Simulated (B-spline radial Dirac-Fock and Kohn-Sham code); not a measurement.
**Form factor and incoherent scattering function of Fr⁶³⁺**

System: francium as Fr⁶³⁺, configuration [Ar] 3d6.

Input file task.json (cfg lists n, l and occupation; rrms is the nuclear radius in fm):

```json
{"items": [{
  "Z": 87,
  "q": 63,
  "cfg": [[1, 0, 2], [2, 0, 2], [2, 1, 6], [3, 0, 2], [3, 1, 6], [3, 2, 6]],
  "A": 223,
  "rrms": 5.6951,
  "do": ["scatter"],
  "s": [0.0, 0.04, 0.05, 0.06, 0.08, 0.1, 0.13, 0.16, 0.21, 0.26, 0.34, 0.43, 0.55, 0.7, 0.89, 1.14, 1.45, 1.85, 2.36, 3.01, 3.84, 4.9, 6.25],
  "pz": [0, 0.1, 0.14, 0.2, 0.29, 0.41, 0.59, 0.84, 1.2, 1.7, 2.5, 3.5, 5.0, 7.1, 10.0, 15.0, 21.0, 30.0, 42.0, 60.0, 86.0],
  "hv_scatter": [2000, 5000, 10000, 17479.3, 30000, 50000, 100000, 1000000]
}]}
```

Command: `python xray_run.py task.json out`

Level of theory: configuration-average Dirac-Fock orbitals; a radial B-spline solver. f₀ is the Fourier transform of the spherical electron density, S the Waller-Hartree incoherent function, and s = sin θ/λ. The electron scattering factor follows from the Mott-Bethe formula f_e = 0.023934 Å⁻¹·(Z − f₀)/s².

```
s (Å⁻¹)      f₀       S  f_e (Å)
      0  24.000   0.000        –
   0.04  23.995   0.004  942.470
   0.05  23.993   0.007  603.206
   0.06  23.990   0.009  418.914
   0.08  23.982   0.017  235.669
    0.1  23.971   0.026  150.853
   0.13  23.951   0.044   89.290
   0.16  23.927   0.067   58.969
   0.21  23.874   0.115   34.260
   0.26  23.807   0.175   22.374
   0.34  23.671   0.298   13.112
   0.43  23.477   0.474    8.223
   0.55  23.152   0.765    5.052
    0.7  22.648   1.214    3.143
   0.89  21.868   1.900    1.968
   1.14  20.642   2.958    1.222
   1.45  18.900   4.423    0.775
   1.85  16.489   6.390    0.493
   2.36  13.506   8.765    0.316
   3.01  10.348  11.328    0.202
   3.84   7.663  13.819    0.129
    4.9   5.892  16.084    0.081
   6.25   4.750  18.107    0.050
```

f₀ starts at the number of electrons, 24, and has fallen to half at s ≈ 2.67 Å⁻¹. The sum of ⟨r²⟩ over the electrons is 0.3900 bohr². For an ion f_e diverges as s goes to zero, because of the net charge.

Values without a named source are computed, but for edge energies of neutral atoms, which are taken from tables.
